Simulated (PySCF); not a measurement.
## Heavy-atom effects in SMILES [O+]#[C-]->[W](<-[C-]#[O+])(<-[C-]#[O+])(<-[C-]#[O+])(<-[C-]#[O+])<-[C-]#[O+], C6O6W

Geometry:
| atom | x (Å) | y (Å) | z (Å) |
| --- | --- | --- | --- |
| W1 | 0.001 | 0.000 | 0.000 |
| C2 | -0.010 | -0.003 | 2.010 |
| O3 | -0.018 | -0.005 | 3.147 |
| C4 | 0.010 | 0.004 | -2.011 |
| O5 | 0.016 | 0.008 | -3.147 |
| C6 | 2.011 | 0.008 | 0.006 |
| O7 | 3.148 | 0.014 | 0.008 |
| C8 | -2.010 | -0.009 | -0.008 |
| O9 | -3.147 | -0.015 | -0.012 |
| C10 | -0.010 | 2.010 | 0.003 |
| O11 | -0.017 | 3.147 | 0.006 |
| C12 | 0.011 | -2.010 | -0.001 |
| O13 | 0.016 | -3.147 | 0.000 |

Calculated values (PySCF 2.14 with density-fitted X2C routines): GIAO shieldings, PBE0/pcSseg-1 (x2c-TZVPall-2c with s functions decontracted on W), no solvent, Gaussian nuclear model, structure from GFN2-xTB. The geometry comes from tight binding, so the shape of the complex may be an artefact.

Equivalent atoms are averaged.

Isotropic shieldings, spin-free X2C:
| atoms | σ (ppm) |
| --- | --- |
| W1 | 5211 |
| O3/O5/O7/O9/O11/O13 | -69.8 |
| C2/C4/C6/C8/C10/C12 | -23.1 |

(1) What does spin–orbit coupling add to each value?

(2) How much does spin–orbit coupling lower the total energy, and what happens to the HOMO–LUMO gap?

Answers

(1) 
| atoms | place against the nearest atom past Zn | spin change | σ, full (ppm) |
| --- | --- | --- | --- |
| W1 | itself | +3577 | 8788 |
| O3/O5/O7/O9/O11/O13 | 2 bonds away | -1.5 | -71.3 |
| C2/C4/C6/C8/C10/C12 | bonded | +9.3 | -13.8 |

Spin change: spin–orbit X2C less spin-free X2C; at a heavy nucleus it also holds the spin-dependent field terms, which shield all compounds of the element alike (a few ppm at F already). At C2/C4/C6/C8/C10/C12 (bonded): shielded by 9.3 ppm, so its chemical shift falls against a spin-free estimate.

(2) With screened-nuclear spin–orbit coupling the energy falls by 323.3 eV, nearly all of it in the cores of the heavy atoms; the gap goes from 5.49 to 5.33 eV.

Time and hardware: of two timed runs behind this (inputs of 13 atoms), the shorter took 4.7 min of wall time and the longer 19 min, on one thread of Arm Neoverse V1. The hosts were shared, so the times are rough.
